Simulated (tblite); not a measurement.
C₆H₁₀FSi (doublet state).
Atom-mapped SMILES: `[CH3:1]/[C:2]=[CH:3]\[Si@H:4]1[CH2:5][C@@H:6]([F:7])[CH2:8]1` (hydrogens: H9, H10, H11 on C1; H12 on C3; H13 on Si4; H14, H15 on C5; H16 on C6; H17, H18 on C8)
Bond orders are those of one Lewis drawing.

Computed with GFN2-xTB (tblite), gas phase: L-BFGS steps from a force-field or distance-geometry start until the largest atomic force falls under 0.01 eV/Å.

Step 10: E = -660.0664 eV
```
atom  x, y, z in Å  |  force x, y, z in eV/Å
C1      2.6742   -1.4024    0.2746    0.062  -0.047  -0.007
C2      2.1568   -0.0631    0.2524    0.124   0.017  -0.005
C3      1.5942    1.0915    0.2137    0.001  -0.039  -0.012
Si4    -0.2907    1.3244    0.0137    0.033  -0.085   0.030
C5     -1.1964    0.2405   -1.2787   -0.036  -0.005   0.016
C6     -2.2677   -0.0140   -0.2234   -0.071  -0.098  -0.028
F7     -2.8626   -1.2592   -0.3147   -0.001   0.025   0.004
C8     -1.4431    0.1904    1.0432   -0.039   0.017  -0.028
H9      2.9766   -1.6451    1.2959    0.012  -0.029  -0.042
H10     1.9754   -2.1818   -0.0643   -0.072   0.158   0.018
H11     3.5566   -1.4538   -0.3729    0.002  -0.077   0.045
H12     2.1679    2.0146    0.2955   -0.107  -0.005   0.003
H13    -0.7618    2.7102   -0.0024    0.051   0.078   0.002
H14    -1.5724    0.6256   -2.2202    0.012   0.093  -0.028
H15    -0.6637   -0.6867   -1.4862    0.001   0.032   0.018
H16    -3.0775    0.7236   -0.2969    0.009  -0.166   0.014
H17    -2.0122    0.5396    1.8987    0.024   0.080   0.022
H18    -0.9625   -0.7478    1.3204   -0.006   0.052  -0.024
```

Step 11: E = -660.0703 eV
```
atom  x, y, z in Å  |  force x, y, z in eV/Å
C1      2.6763   -1.4021    0.2748    0.042  -0.035  -0.004
C2      2.1674   -0.0608    0.2517    0.102   0.098   0.011
C3      1.5964    1.0900    0.2140   -0.025  -0.060  -0.017
Si4    -0.2923    1.3231    0.0139    0.081  -0.044   0.030
C5     -1.2005    0.2399   -1.2779    0.018   0.051  -0.018
C6     -2.2704   -0.0138   -0.2232   -0.024  -0.104  -0.040
F7     -2.8561   -1.2591   -0.3140   -0.083  -0.095  -0.003
C8     -1.4471    0.1904    1.0418    0.011   0.061   0.004
H9      2.9772   -1.6482    1.2935    0.027  -0.031   0.029
H10     1.9740   -2.1744   -0.0631   -0.132   0.086  -0.014
H11     3.5563   -1.4596   -0.3708    0.069  -0.076  -0.009
H12     2.1690    2.0137    0.2963   -0.125   0.004   0.000
H13    -0.7576    2.7128   -0.0022    0.058   0.045   0.003
H14    -1.5769    0.6259   -2.2188    0.019   0.089  -0.034
H15    -0.6632   -0.6847   -1.4858   -0.022   0.023   0.018
H16    -3.0827    0.7191   -0.2975   -0.010  -0.129   0.013
H17    -2.0161    0.5393    1.8962    0.013   0.089   0.054
H18    -0.9625   -0.7451    1.3194   -0.017   0.028  -0.022
```

Step 12: E = -660.0758 eV
```
atom  x, y, z in Å  |  force x, y, z in eV/Å
C1      2.6798   -1.4022    0.2751    0.009  -0.009  -0.002
C2      2.1846   -0.0565    0.2511    0.096   0.169   0.032
C3      1.5992    1.0873    0.2142   -0.045  -0.076  -0.019
Si4    -0.2931    1.3211    0.0146    0.096   0.027   0.014
C5     -1.2057    0.2401   -1.2772    0.070   0.103  -0.051
C6     -2.2743   -0.0154   -0.2236    0.039  -0.087  -0.037
F7     -2.8491   -1.2611   -0.3131   -0.156  -0.227  -0.012
C8     -1.4524    0.1916    1.0401    0.056   0.092   0.039
H9      2.9785   -1.6530    1.2909    0.039  -0.034   0.103
H10     1.9692   -2.1628   -0.0617   -0.187   0.003  -0.049
H11     3.5573   -1.4691   -0.3681    0.133  -0.078  -0.068
H12     2.1681    2.0128    0.2974   -0.139   0.023  -0.004
H13    -0.7507    2.7169   -0.0019    0.074  -0.017   0.004
H14    -1.5827    0.6281   -2.2177    0.031   0.075  -0.027
H15    -0.6633   -0.6815   -1.4849   -0.045   0.012   0.005
H16    -3.0900    0.7103   -0.2982   -0.049  -0.068   0.006
H17    -2.0211    0.5405    1.8939    0.008   0.092   0.072
H18    -0.9631   -0.7407    1.3176   -0.028  -0.001  -0.008
```

Step 13: E = -660.0873 eV
```
atom  x, y, z in Å  |  force x, y, z in eV/Å
C1      2.6875   -1.4025    0.2755   -0.051   0.028  -0.006
C2      2.2251   -0.0449    0.2505    0.092   0.268   0.071
C3      1.6041    1.0811    0.2141   -0.044  -0.113  -0.016
Si4    -0.2932    1.3176    0.0164    0.088   0.136  -0.022
C5     -1.2157    0.2428   -1.2768    0.138   0.166  -0.087
C6     -2.2819   -0.0204   -0.2250    0.125  -0.049  -0.016
F7     -2.8365   -1.2703   -0.3114   -0.226  -0.389  -0.023
C8     -1.4630    0.1960    1.0371    0.113   0.115   0.086
H9      2.9821   -1.6640    1.2872    0.040  -0.029   0.191
H10     1.9550   -2.1373   -0.0598   -0.238  -0.102  -0.092
H11     3.5621   -1.4916   -0.3637    0.186  -0.083  -0.145
H12     2.1634    2.0113    0.2997   -0.163   0.064  -0.014
H13    -0.7338    2.7254   -0.0011    0.102  -0.124   0.008
H14    -1.5950    0.6341   -2.2159    0.061   0.047  -0.009
H15    -0.6646   -0.6740   -1.4829   -0.080  -0.003  -0.032
H16    -3.1070    0.6896   -0.2996   -0.106   0.027  -0.009
H17    -2.0322    0.5448    1.8903    0.010   0.087   0.084
H18    -0.9652   -0.7311    1.3136   -0.048  -0.046   0.031
```

Task: Estimate the geometry and energy of step 14. (The exact step hangs on the optimiser's Hessian estimate; all steps are aligned on step 13, rigid shifts and turns removed.)

Result: E = -660.1066 eV, largest force 0.551 eV/Å
```
atom  x, y, z in Å  |  force x, y, z in eV/Å
C1      2.7023   -1.4028    0.2760   -0.134   0.077  -0.036
C2      2.3094   -0.0188    0.2509   -0.025   0.407   0.122
C3      1.6128    1.0678    0.2138    0.090  -0.247   0.002
Si4    -0.2923    1.3125    0.0193    0.079   0.241  -0.078
C5     -1.2332    0.2503   -1.2767    0.201   0.213  -0.105
C6     -2.2961   -0.0318   -0.2279    0.196   0.003   0.023
F7     -2.8150   -1.2946   -0.3084   -0.237  -0.496  -0.031
C8     -1.4824    0.2063    1.0326    0.175   0.114   0.129
H9      2.9896   -1.6866    1.2825    0.000   0.001   0.250
H10     1.9224   -2.0868   -0.0573   -0.204  -0.150  -0.115
H11     3.5741   -1.5384   -0.3569    0.145  -0.082  -0.208
H12     2.1497    2.0095    0.3039   -0.203   0.122  -0.034
H13    -0.6977    2.7400    0.0008    0.136  -0.274   0.013
H14    -1.6178    0.6478   -2.2127    0.112   0.001   0.017
H15    -0.6684   -0.6590   -1.4798   -0.131  -0.019  -0.110
H16    -3.1427    0.6477   -0.3026   -0.142   0.130  -0.034
H17    -2.0532    0.5557    1.8845    0.026   0.067   0.084
H18    -0.9702   -0.7125    1.3064   -0.085  -0.109   0.111
```

The energy changes by -0.0193 eV. The first-order estimate −F·Δx gives -0.0282 eV and the mean of the old and new forces, exact on a quadratic surface, -0.0181 eV. The step makes an angle of 78° with the force vector and moves no atom by more than 0.088 Å.

What follows is the cost of the whole relaxation. Time: 0.7 s wall. Hardware: one thread of an Arm Neoverse V2, shared host with 96 logical CPUs at a one-minute load of 52.
